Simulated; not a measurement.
Reactions of CH₆AlFSi₂ (`F[Si]1([SiH3])[CH2][AlH]1`).

Gas-phase electronic energies from the program, PBE0-D4/def2-TZVP geometries. CCSD(T)/CBS adds triple-zeta CCSD(T) − MP2 to the extrapolated MP2 energy (def2 sets, frozen cores). This one scheme is used for every species, atoms too. DFT in def2-TZVPP. Open shells (•) are unrestricted, without spin–orbit coupling. Spin–orbit coupling would lower the free atoms: a little for Al, C, F, Si. Bonds to As, Ge are less sure, by a few kJ/mol each and by 10 to 20 or more in all where they break to atoms, as the def2 sets lack core-valence functions. Scalar relativity is left out up to krypton. One conformer a species, not always the lowest.

```csv
reaction,CCSD(T)/CBS(def2) (kcal/mol)
`F[Si]1([SiH3])[CH2][AlH]1` → Al• + C• + F• + 6 H• + 2 Si•,?
`F[Si]1([SiH3])[CH2][AlH]1` + H–F → `F[Si]1(F)[CH2][AlH]1` + SiH₄,-32.5
`F[Si]1([SiH3])[CH2][AlH]1` + `Cl[C]1=[CH][GeH2]1` → `[SiH3][C]1=[CH][GeH2]1` + `F[Si]1(Cl)[CH2][AlH]1`,?
`F[Si]1([SiH3])[CH2][AlH]1` + HCl → `F[Si]1(Cl)[CH2][AlH]1` + SiH₄,-24.2
`F[Si]1([SiH3])[CH2][AlH]1` + `O[AsH2]` → `O[AsH][SiH3]` + `F[SiH]1[CH2][AlH]1`,-3.8
`F[Si]1([SiH3])[CH2][AlH]1` + H₂ → `F[SiH]1[CH2][AlH]1` + SiH₄,-3.1
`F[Si]1([SiH3])[CH2][AlH]1` → `FC[SiH]1[AlH][SiH2]1`,49.4
`F[Si]1([SiH3])[CH2][AlH]1` + `[CH3][AlH][BH]O` → `[CH3][Al]([SiH3])[BH]O` + `F[SiH]1[CH2][AlH]1`,?
`F[Si]1([SiH3])[CH2][AlH]1` + `C#C[SiH2]S` → `C#C[SiH2]S[SiH3]` + `F[SiH]1[CH2][AlH]1`,-14.0
```

Q: Fill in the missing values. (Best estimate.)

A: the program gave: `F[Si]1([SiH3])[CH2][AlH]1` → Al• + C• + F• + 6 H• + 2 Si•: +843.1 kcal/mol; `F[Si]1([SiH3])[CH2][AlH]1` + `Cl[C]1=[CH][GeH2]1` → `[SiH3][C]1=[CH][GeH2]1` + `F[Si]1(Cl)[CH2][AlH]1`: -42.3 kcal/mol; `F[Si]1([SiH3])[CH2][AlH]1` + `[CH3][AlH][BH]O` → `[CH3][Al]([SiH3])[BH]O` + `F[SiH]1[CH2][AlH]1`: -1.1 kcal/mol.

Largest T1 diagnostic: 0.018, for Al•.

Wall-clock times of runs on species here (2 to 13 atoms): PBE0-D4/def2-TZVPP single point (17 runs), 0.05 to 9.1 s each; PBE0-D4/def2-TZVP relaxation (17 runs), 0.15 s to 4.4 min each; CCSD(T)/def2-TZVPP single point (17 runs), 0.1 s to 4.4 min each; PBE0-D4/def2-TZVP vibrational analysis (14 runs), 0.15 s to 7.6 min each. They ran on 2 to 4 threads of various Arm Neoverse and Intel Xeon processors (where recorded). Some hosts were shared, so the times are rough. The program was a development build.
